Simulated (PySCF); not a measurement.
trans-[Mn(NCH)2(H2O)4]2+ holds Mn(II), d5, at total charge +2. The structure is a PBE0-D3(BJ)/def2-SVP, IEF-PCM water geometry optimised for multiplicity 6; coordination octahedral, point group C1, metal–donor distances 2.15–2.26 Å.

```
19

Mn    0.000    0.000    0.000
N    -0.003   -0.007    2.259
C     0.012    0.015    3.408
H     0.026    0.035    4.495
N    -0.006   -0.007   -2.258
C    -0.001   -0.009   -3.408
H     0.003   -0.011   -4.495
O     2.151   -0.002    0.000
H     2.725    0.774   -0.043
H     2.728   -0.777   -0.010
O    -2.152   -0.011   -0.003
H    -2.736    0.759    0.004
H    -2.720   -0.794    0.004
O     0.001    2.151    0.006
H    -0.014    2.726    0.783
H    -0.025    2.732   -0.767
O    -0.008   -2.154    0.006
H    -0.014   -2.730    0.782
H    -0.004   -2.736   -0.767
```

Method (PySCF 2.14, density fitting): CASSCF(5,5) with orbitals averaged over all microstates of the shell, strongly contracted NEVPT2 on the averaged canonical orbitals; basis x2c-TZVPall on the metal, x2c-SVPall elsewhere; spin-free X2C; IEF-PCM water; spin-orbit coupling by state interaction with the mean-field operator over all roots.

Problem. What is the ground state?

Solution. 6A1g-like (S = 5/2, orbital degeneracy 1), with 3.0 electrons in the lower (t2g-type) set and 2.0 in the upper (eg-type) set, by NEVPT2.

Problem. Which is the lowest state of another spin?

Solution. 4T1g-like at 20460 cm⁻¹ by NEVPT2; CASSCF alone puts it at 25258 cm⁻¹ above the same ground state.

Problem. Give the fitted ligand-field and repulsion parameters.

Solution. At CASSCF level (the NEVPT2 levels don't fit a ligand-field model well): orbital energies 0, 1142, 1431, 7754, 9083 cm⁻¹; 10Dq = 7560 cm⁻¹ (difference of the means of two sets cut by energy, which in a strongly distorted field needn't be the cubic ones); B = 1075 cm⁻¹; C = 3992 cm⁻¹; B over its free-ion value at the same level 0.967; rms of the fit 139 cm⁻¹; ζ = 312 cm⁻¹ (free ion 317).

Problem. What magnetic behaviour follows?

Solution. The ground multiplet follows a spin Hamiltonian with S = 5/2, g = 2.002, 2.002, 2.002, D = -0.03 cm⁻¹, E/|D| = 0.08 (spin-orbit part alone); the lowest levels hold 100 % of the spin-free ground state. μeff is 5.92 μB at 300 K and 5.92 μB at 10 K; the spin-only value is 5.92 μB.

Gaps between spin states lean to high spin in this active space.

The job took 37 s on one thread of Intel Xeon @ 2.60GHz (shared host), with 210 basis functions and a peak of 0.92 GiB, launched as `OMP_NUM_THREADS=1 python lf_run.py task.json out`.
